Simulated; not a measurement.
Values are calculated unless marked as measured or tabulated.
Kinetic energies: the exact non-interacting value of the Kohn-Sham orbitals and orbital-free approximations, in hartree. Species: Bh [Rn] 5f14 6d5 7s2; Cm3+ [Rn] 5f7; Sr [Kr] 5s2; Cn [Rn] 5f14 6d10 7s2. Code: a radial shooting solver on a logarithmic mesh with Libxc functionals. Model: non-relativistic Kohn-Sham, PBE, spin-polarised, spherical densities, point nucleus. Every spin shell is full or empty, so the densities are truly spherical. Functionals are evaluated on that one density, not self-consistently.

functional           Bh     Cm3+       Sr       Cn
exact           36733.1  28390.5  3131.29  40936.4
Thomas-Fermi      35194    27159   2950.9    39245
von Weizsacker    11786   9452.7   1425.5    12934
TF + vW           46981    36612   4376.4    52180
TF + vW/9         36504    28209   3109.3    40682
TF + vW/5         37552    29050   3236.0    41832
LC94              36749    28403   3133.1    40953
Perdew 92         36507    28211   3109.6    40685
LKT               41977    32614   3799.4    46680
PG1               40810    31677   3658.6    45399
DePristo-Kress    36662    28337   3129.3    40855
Ernzerhof         36570    28263   3119.6    40754

Cost: 4 timed runs behind this needed 0.29 to 0.55 s of wall time each, on one thread (processor not recorded).
